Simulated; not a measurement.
Caution: the unrestricted state is spin-contaminated.  The multiplicity was assumed; other spin states weren't computed.

Cartesian coordinates (Å):
```xyz
13

Mn    -0.0001     0.0000     0.0000
Si     2.2796    -0.0033     1.1394
Si     1.1916     2.0583     1.2297
Si    -1.1380     1.9714     1.1466
Si    -2.3791    -0.0019     1.2320
Si    -1.1390    -1.9754     1.1421
Si     1.1904    -2.0643     1.2248
Si     2.3794     0.0020    -1.2321
Si     1.1392     1.9755    -1.1420
Si    -1.1903     2.0639    -1.2248
Si    -2.2799     0.0031    -1.1395
Si    -1.1918    -2.0583    -1.2296
Si     1.1379    -1.9710    -1.1465
```
Charge 0, spin multiplicity 2.

Give the charge on the central atom (Mulliken), highest occupied spin orbital, total energy and dipole moment at the level PBE0-D3(BJ)/def2-TZVP // r2SCAN-D4/def2-SVP run with an electronic-structure code.


```yaml
charge on the central atom (Mulliken): -0.02 e
highest_occupied_spin_orbital: -6.20 eV
total_energy: -4623.5280 Ha
dipole_moment: 0.00 D
```
